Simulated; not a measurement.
Saddle point of CH$_{4}$OSSi, singlet (CH₄OSSi ([O][C]([SiH3])[SH]) → CH₄OSSi ([OH][C]([SiH3])[S]); bonds formed: H1–O5; bonds broken: H1–S2), PBE0-D4/def2-TZVP structure:

```
atom    x (Å)    y (Å)    z (Å)
  H1  -0.0448  -0.8638  -2.2227
  S2   0.5308  -1.8493  -1.0479
  C3   0.0125  -0.2956  -0.6364
 Si4  -0.0134   0.5171   1.0877
  O5  -0.3969   0.3204  -1.6632
  H6  -1.4346   0.7735   1.4213
  H7   0.7384   1.7898   0.9852
  H8   0.6078  -0.3922   2.0761
```

Energies are electronic, without zero-point energy. Barriers and step energies count from the start structure reached by relaxing down the imaginary mode; all methods use the PBE0-D4 structures, on which another method's saddle can fall below an end. Program: an electronic-structure code. Basis: def2-TZVPP, with def2-QZVPP for the basis limit. Cores are frozen in the correlated methods. B3LYP uses VWN-RPA correlation. Extrapolation: Hartree–Fock as exp(−7.88 √X), correlation as X^−2.97.

| method | barrier (kJ/mol) | step energy (kJ/mol) |
| --- | --- | --- |
| SPW92 | 88.2 | -3.3 |
| PBE-D4 | ? | 8.4 |
| BLYP-D4 | ? | 12.1 |
| r2SCAN-D4 | 119.0 | 6.7 |
| B97M-V | 130.7 | 6.8 |
| PBE0-D4 | 121.8 | 3.3 |
| B3LYP-D4 | 130.6 | 7.1 |
| r2SCAN0-D4 | 128.2 | 1.9 |
| BHLYP-D4 | ? | 2.9 |
| CAM-B3LYP-D4 | 132.3 | 4.7 |
| wB97X-V | 133.2 | 6.7 |
| wB97M-V | 127.9 | 1.4 |
| B2PLYP | 125.5 | 3.8 |
| PBE-QIDH | 124.2 | -1.0 |
| RPA on PBE | 123.2 | 4.5 |
| HF | 184.3 | 6.8 |
| MP2 | 116.1 | -2.6 |
| CCSD | 139.2 | 2.2 |
| CCSD(T) | 126.5 | 1.0 |

(1) Fill in the withheld barriers. (Judge from chemistry; the value comes from the calculation.)

No T1 diagnostic of these runs exceeds 0.022.

## Answers

(1) Computed: BLYP-D4 120.9; PBE-D4 107.9; BHLYP-D4 148.3 kJ/mol. Each is the energy of the saddle less that of the start structure, by the same method.

For comparison, the barrier by CCSD(T) at an estimated basis limit (MP2 extrapolated from triple and quadruple zeta, plus CCSD(T) − MP2 in triple zeta) is 123.9 kJ/mol.

Labels in which every atom is bracketed show which atoms are joined, not bond orders.

For scale, one of the runs: CCSD(T)/def2-TZVPP, 202 basis functions, launched by `dft run in.yaml --threads 4 --pin off --events-out ev --progress --plain --max-ram 9574MiB`. Time: 41 s of wall clock on 4 CPU threads of an Arm Neoverse V1; the host was shared. Peak host memory: 2.4 GiB.
